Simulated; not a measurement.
The numbers below are computed, except where a source is named.
Rf3+, 101 electrons, occupied as [Rn] 5f14 7s0.5 6d0.5 (fractional occupations, a model configuration). Code: a radial shooting solver on a logarithmic mesh with Libxc functionals. Model: scalar-relativistic Kohn-Sham, exchange-only PBE, spin-unpolarised, spherical densities, finite nucleus; Fermi nuclear charge, rms radius 5.95 fm (estimated from 0.836 A^(1/3) + 0.57 fm).

Local quantities along the radius. ELF = 1/(1 + alpha^2) is the electron localisation function; alpha = (tau - tau_W)/tau_unif compares the Pauli kinetic energy density with that of the uniform gas; s = |grad rho|/(2 (3 pi^2)^(1/3) rho^(4/3)) is the reduced gradient. tau is taken from the large components.

| r (bohr) | ELF | alpha | s |
|---|---|---|---|
| 0.0007684 | 1.000 | 0.01618 | 1.078 |
| 0.00105 | 1.000 | 0.01972 | 0.9349 |
| 0.001434 | 0.999 | 0.02508 | 0.8294 |
| 0.001959 | 0.999 | 0.03369 | 0.7571 |
| 0.002677 | 0.998 | 0.04858 | 0.7151 |
| 0.003657 | 0.994 | 0.07671 | 0.7019 |
| 0.004956 | 0.982 | 0.1335 | 0.7155 |
| 0.00677 | 0.933 | 0.2672 | 0.7503 |
| 0.009249 | 0.744 | 0.5872 | 0.7730 |
| 0.01264 | 0.424 | 1.166 | 0.6826 |
| 0.01726 | 0.348 | 1.367 | 0.4288 |
| 0.02358 | 0.572 | 0.8654 | 0.2841 |
| 0.03222 | 0.747 | 0.5815 | 0.3490 |
| 0.04367 | 0.639 | 0.7518 | 0.4656 |
| 0.05965 | 0.357 | 1.342 | 0.3800 |
| 0.0815 | 0.532 | 0.9386 | 0.1954 |
| 0.1113 | 0.691 | 0.6680 | 0.3373 |
| 0.1521 | 0.373 | 1.295 | 0.3967 |
| 0.2078 | 0.522 | 0.9567 | 0.1582 |
| 0.2839 | 0.697 | 0.6597 | 0.3724 |
| 0.3847 | 0.331 | 1.420 | 0.5101 |
| 0.5256 | 0.532 | 0.9373 | 0.2211 |
| 0.7181 | 0.600 | 0.8163 | 0.3944 |
| 0.981 | 0.467 | 1.069 | 0.4936 |
| 1.34 | 0.516 | 0.9678 | 0.6404 |
| 1.831 | 0.382 | 1.273 | 1.086 |
| 2.501 | 0.109 | 2.865 | 1.797 |
| 3.39 | 0.052 | 4.269 | 2.822 |
| 4.631 | 0.026 | 6.136 | 6.870 |
| 6.327 | 0.001 | 32.22 | 27.41 |

On this mesh the ELF has minima near r = 0.015, 0.060, 0.18, 0.45 bohr, which separate the shells, and maxima near 0.032 (0.75), 0.11 (0.69), 0.28 (0.70), 0.62 (0.64), 1.3 (0.52).

Time and hardware: the calculation behind this took 0.19 s on one thread (processor not recorded).
